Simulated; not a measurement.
Computed with an electronic-structure code on PBE0-D4/def2-TZVP structures; ΔE is electronic, products minus reactants. CBS: MP2 limit from def2 TZ/QZ plus the TZ coupled-cluster correction, frozen cores. This one scheme is used for every species. Functionals use def2-TZVPP. B3LYP here is the variant with VWN-RPA as its local correlation; programs differ in this. Each species was taken in one conformer, which may not be the lowest.

Reaction (ligand exchange at a B–C bond): `CC(Cl)BN` + NH₃ → `NBN` + `CCCl`

| level | ΔE (kJ/mol) |
| --- | --- |
| BLYP-D4 | -89.1 |
| B3LYP-D4 | -92.7 |
| CCSD(T)/def2-TZVPP | -86.5 |
| MP2/CBS(def2) | -88.7 |

(1) What does CCSD(T)/CBS give? (Estimate.)

Largest T1 diagnostic among the species: 0.011.

Results:

(1) Computed: -87.4 kJ/mol. The listed levels differ from it by -1.7, -5.3, 0.9, -1.3 kJ/mol.

Leaving LDA and LC-ωPBE aside and taking each functional with its dispersion term where it has one, the values, not all of them listed here, spread over 12.6 kJ/mol, from CAM-B3LYP-D4 to revPBE-D4. In def2-TZVPP, CCSD(T) changes the Hartree–Fock value by +19.9 kJ/mol (the triples alone add +3.3 kJ/mol) and MP2 changes it by +18.6 kJ/mol.

CCSD(T)/CBS has its own doubt, a few kJ/mol and more with outer-core shells, so smaller differences from it don't rank the levels.

Wall times of runs on species here (4 to 12 atoms): revPBE-D4/def2-TZVPP single point (4 runs), 0.56 to 2.3 s each; PBE0-D4/def2-TZVP vibrational analysis (4 runs), 7.5 s to 2.8 min each. They ran on 2 to 4 threads of AMD EPYC 7R13 or Arm Neoverse V1 (where recorded). Some hosts were shared, so the times are rough. The program was a development build.
